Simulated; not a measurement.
Species: the actinium ion Ac59+. Configuration: [Ar] 3d9 4s2 4d1 (not the ground configuration). Method: scalar-relativistic Kohn-Sham, PBEsol, spin-polarised, spherical densities, point nucleus; open shells are filled with parallel spins first (spin-orbit coupling, left out, can overturn this in heavy ions); computed with a radial shooting solver on a logarithmic mesh with Libxc functionals.

Radial electron density D(r) = 4 pi r^2 rho(r):

| r (bohr) | D(r) (e/bohr) | spin D(r) |
|---|---|---|
| 0.0009054 | 16.44 | -0.000278 |
| 0.001021 | 19.32 | -0.000325 |
| 0.001151 | 22.64 | -0.000380 |
| 0.001287 | 26.18 | -0.000438 |
| 0.001452 | 30.49 | -0.000507 |
| 0.001637 | 35.37 | -0.000585 |
| 0.001845 | 40.87 | -0.000672 |
| 0.002081 | 46.98 | -0.000767 |
| 0.002327 | 53.25 | -0.000863 |
| 0.002624 | 60.53 | -0.000973 |
| 0.002958 | 68.35 | -0.00109 |
| 0.003336 | 76.58 | -0.00121 |
| 0.003731 | 84.49 | -0.00132 |
| 0.004207 | 93.01 | -0.00143 |
| 0.004743 | 101.3 | -0.00153 |
| 0.005348 | 109.0 | -0.00160 |
| 0.006029 | 115.8 | -0.00164 |
| 0.006744 | 121.0 | -0.00162 |
| 0.007604 | 124.8 | -0.00150 |
| 0.008573 | 126.8 | -0.00118 |
| 0.009666 | 126.7 | -0.000522 |
| 0.01081 | 124.8 | 0.000660 |
| 0.01219 | 121.3 | 0.00303 |
| 0.01374 | 116.9 | 0.00744 |
| 0.0155 | 112.8 | 0.0156 |
| 0.01747 | 110.1 | 0.0302 |
| 0.01954 | 110.1 | 0.0538 |
| 0.02204 | 113.7 | 0.0968 |
| 0.02484 | 121.3 | 0.170 |
| 0.02801 | 132.5 | 0.289 |
| 0.03133 | 144.6 | 0.465 |
| 0.03533 | 157.0 | 0.751 |
| 0.03983 | 165.8 | 1.18 |
| 0.04491 | 168.2 | 1.79 |
| 0.05063 | 163.2 | 2.62 |
| 0.05664 | 152.7 | 3.61 |
| 0.06386 | 138.6 | 4.87 |
| 0.072 | 126.4 | 6.25 |
| 0.08118 | 120.4 | 7.59 |
| 0.0908 | 122.3 | 8.59 |
| 0.1024 | 130.0 | 9.16 |
| 0.1154 | 137.9 | 9.02 |
| 0.1301 | 138.8 | 8.15 |
| 0.1467 | 128.2 | 6.78 |
| 0.1641 | 108.7 | 5.42 |
| 0.1851 | 82.38 | 4.37 |
| 0.2086 | 57.61 | 4.00 |
| 0.2352 | 39.18 | 4.25 |
| 0.2631 | 28.21 | 4.64 |
| 0.2967 | 20.73 | 4.72 |
| 0.3345 | 14.90 | 4.15 |
| 0.3771 | 9.585 | 3.04 |
| 0.4252 | 5.173 | 1.83 |
| 0.4756 | 2.398 | 0.933 |
| 0.5363 | 0.8327 | 0.361 |
| 0.6046 | 0.2214 | 0.108 |
| 0.6817 | 0.04385 | 0.0240 |
| 0.7625 | 0.007237 | 0.00441 |
| 0.8597 | 0.0007457 | 0.000507 |

D(r) has 3 maxima, at r = 0.00907, 0.0442, 0.124 bohr, and minima at 0.0185, 0.0831 bohr, inside which lie 1.87, 11.03 electrons.

Timing: the calculation behind this needed 0.26 s of wall time on one thread (processor not recorded).
